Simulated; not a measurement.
Results of a calculation; reference values are marked as such.
All-electron atom: Si V in [Ne]. Code: a radial shooting solver on a logarithmic mesh with Libxc functionals. Model: Dirac Kohn-Sham, BLYP, spin-unpolarised, spherical densities, finite nucleus; Fermi nuclear charge, rms radius 3.1224 fm.

Normalised radial functions P(r) = r R(r) (large component), r in bohr:

| r | 1s1/2 | 2s1/2 | 2p1/2 |
|---|---|---|---|
| 0.004378 | 0.4248 | 0.1136 | 0.0019 |
| 0.005348 | 0.5113 | 0.1368 | 0.0027 |
| 0.006531 | 0.6136 | 0.1641 | 0.0040 |
| 0.007978 | 0.7336 | 0.1961 | 0.0057 |
| 0.009744 | 0.8732 | 0.2332 | 0.0084 |
| 0.0119 | 1.0338 | 0.2758 | 0.0121 |
| 0.01454 | 1.2157 | 0.3237 | 0.0176 |
| 0.01775 | 1.4180 | 0.3767 | 0.0255 |
| 0.02169 | 1.6378 | 0.4334 | 0.0368 |
| 0.02649 | 1.8689 | 0.4917 | 0.0528 |
| 0.03261 | 2.1108 | 0.5501 | 0.0764 |
| 0.03983 | 2.3299 | 0.5984 | 0.1082 |
| 0.04865 | 2.5161 | 0.6314 | 0.1516 |
| 0.05942 | 2.6462 | 0.6391 | 0.2099 |
| 0.07258 | 2.6951 | 0.6099 | 0.2865 |
| 0.08864 | 2.6400 | 0.5310 | 0.3844 |
| 0.1083 | 2.4669 | 0.3913 | 0.5053 |
| 0.1322 | 2.1774 | 0.1841 | 0.6482 |
| 0.1615 | 1.7938 | -0.0881 | 0.8080 |
| 0.1973 | 1.3596 | -0.4092 | 0.9740 |
| 0.241 | 0.9322 | -0.7475 | 1.1291 |
| 0.2943 | 0.5663 | -1.0565 | 1.2509 |
| 0.3595 | 0.2972 | -1.2829 | 1.3147 |
| 0.4391 | 0.1307 | -1.3811 | 1.3003 |
| 0.5363 | 0.0465 | -1.3300 | 1.2002 |
| 0.655 | 0.0128 | -1.1442 | 1.0236 |
| 0.8 | 0.0026 | -0.8719 | 0.7964 |
| 0.9771 | 0.0004 | -0.5796 | 0.5561 |
| 1.193 | 0.0000 | -0.3291 | 0.3415 |
| 1.458 | 0.0000 | -0.1554 | 0.1799 |
| 1.78 | 0.0000 | -0.0590 | 0.0788 |

1s1/2: eigenvalue -1842.3 eV, 0 radial nodes, <r> = 0.111 bohr, 90 % of the charge inside 0.199 bohr. 2s1/2: eigenvalue -192.22 eV, 1 radial node at r = 0.152 bohr, <r> = 0.565 bohr, 90 % of the charge inside 0.889 bohr. 2p1/2: eigenvalue -149.04 eV, 0 radial nodes, <r> = 0.530 bohr, 90 % of the charge inside 0.889 bohr.

The run behind this needed 0.07 s (wall time) on one thread (processor not recorded).
